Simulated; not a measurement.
Results of a calculation; reference values are marked as such.
All-electron atom: Re XI in [Kr] 4d9 4f14 5s2 5p4 (not the ground configuration).

Level of theory: non-relativistic Kohn-Sham, PBE, spin-polarised, spherical densities, point nucleus; open shells are filled with parallel spins first (spin-orbit coupling, left out, can overturn this in heavy ions); relativity is left out, which matters for an element this heavy (a radial shooting solver on a logarithmic mesh with Libxc functionals).

Energy parts (eV):
total: -428598.60
kinetic: 428497.95
electron-nucleus: -1009120.74
Hartree: 160376.12
exchange-correlation: -8351.93

Orbitals (lengths in bohr, moments of r in powers of bohr):
orbital  occ.  eigenvalue (eV)      <r>
1s up       1        -65750.71  0.02020
1s down     1        -65750.44  0.02020
2s up       1        -10996.58  0.08526
2s down     1        -10995.64  0.08526
2p up       3        -10555.33  0.07210
2p down     3        -10554.49  0.07210
3s up       1        -2661.348   0.2162
3s down     1        -2660.859   0.2162
3p up       3        -2456.158   0.2063
3p down     3        -2455.605   0.2063
3d up       5        -2074.037   0.1807
3d down     5        -2073.255   0.1807
4s up       1        -679.3847   0.4792
4s down     1        -677.6563   0.4792
4p up       3        -592.8138   0.4851
4p down     3        -591.0633   0.4851
4d up       5        -434.6948   0.4976
4d down     4        -432.9040   0.4975
4f up       7        -225.8263   0.5376
4f down     7        -224.0669   0.5362
5s up       1        -225.8927    1.046
5s down     1        -222.8181    1.046
5p up       3        -196.7851    1.108
5p down     1        -193.7306    1.110

The highest occupied level is 5p down at -193.73 eV. The density falls to 0.001 e/bohr^3 at r = 2.33 bohr. Summed over all electrons, <r^2> = 18.31 bohr^2, which gives a Langevin (diamagnetic) susceptibility term of -14.5 x 10^-6 cm^3/mol. The spin density at the nucleus is -1.4469 e/bohr^3 (1s -0.7234, 2s -0.6912, 3s -0.2023, 4s 0.7622, 5s -0.5922). Virial ratio -V/T = 2.00023. Spin moment in Bohr magnetons: 3. The electron density at the nucleus is 3.023e+05 e/bohr^3.

Run time: the calculation behind this took 0.16 s on one thread (processor not recorded).
